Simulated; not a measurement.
Coherent X-ray form factor from a spherical all-electron density. All-electron calculation, scalar-relativistic Kohn-Sham, r2SCAN, spin-polarised, spherical densities, finite nucleus; meta-GGA in the generalised Kohn-Sham scheme; Fermi nuclear charge, rms radius of each element as measured or else 0.836 A^(1/3) + 0.57 fm. Program: a radial shooting solver on a logarithmic mesh with Libxc functionals.

sin(theta)/lambda (1/angstrom),f0 (electrons)
0.05,89.150
0.1,86.750
0.15,83.192
0.2,78.975
0.25,74.561
0.3,70.284
0.4,62.731
0.5,56.547
0.6,51.345
0.8,42.874
1,36.374
1.25,30.141
1.5,25.180
2,18.205

The species is in the configuration that NIST lists as its ground one. Which atom or ion scatters so?

Answer. The plutonium ion Pu4+, [Rn] 5f4. Extrapolating in s^2 from the first two rows gives f0(0) = 90.0, near the electron count 90; among species with that count, the fall with angle is slower the higher Z, and the table is that of Z = 94; from so few rows the species is fixed only to a neighbour or two.

Cost: the calculation behind this took 0.3 s (wall time) on one thread (processor not recorded).
